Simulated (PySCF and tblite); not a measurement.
The numbers below are computed, except where a source is named.
**Pyramidal inversion: stationary points, barriers and rates**

System: C2H9ClP2Si2, numbered as in [PH2:1][Si@@H:2]1[CH2:3][CH2:4][Si@H:5]([Cl:6])[PH:7]1.

Motion: pyramidal inversion at P7. Level: revPBE/pcSseg-1 + D3(BJ) on GFN2-xTB stationary points, with GFN2-xTB thermal terms. Rate constants are transition-state-theory values, counting equivalent paths, without tunnelling. Programs: tblite and PySCF.

| point | symmetry | E(GFN2) kcal/mol | E(DFT) kcal/mol | ZPE change kcal/mol | lowest mode cm⁻¹ | dipole D |
| --- | --- | --- | --- | --- | --- | --- |
| start | C1 | 0.0 | 0.0 | 0.00 | 22 | 2.06 |
| saddle | C1 | 19.5 | 18.1 | -0.51 | 530i | 2.15 |
| end | C1 | 0.5 | 0.3 | -0.11 | 20 | 2.99 |

```
Electronic barrier                                      : 18.1 kcal/mol
Barrier with zero-point energy                          : 17.6 kcal/mol
ΔH‡ (298 K)                                             : 17.5 kcal/mol
ΔS‡ (298 K, symmetry apart)                             : -1.2 cal/(mol K)
Paths                                                   : 1 equivalent path
End point                                               : a different minimum
Mean lifetime of the start against this motion at 298 K : 1.9 s
Launched as `OMP_NUM_THREADS=1 python ens_run.py task.json out`
```

| T/K | ΔG‡ kcal/mol | k s⁻¹ | ΔG kcal/mol | k back s⁻¹ |
| --- | --- | --- | --- | --- |
| 150 | 17.7 | 5.1×10⁻¹⁴ | 0.1 | 8.2×10⁻¹⁴ |
| 200 | 17.7 | 1.7×10⁻⁷ | 0.1 | 2.4×10⁻⁷ |
| 250 | 17.8 | 0.0015 | 0.1 | 0.0019 |
| 298 | 17.8 | 0.54 | 0.1 | 0.66 |
| 350 | 17.9 | 50 | 0.1 | 59 |
| 400 | 17.9 | 1320 | 0.1 | 1520 |
| 500 | 18.1 | 1.3×10⁵ | 0.1 | 1.4×10⁵ |

ΔG and ΔG‡ leave out symmetry numbers and mirror images; rates count paths: 1 out, 1 back.
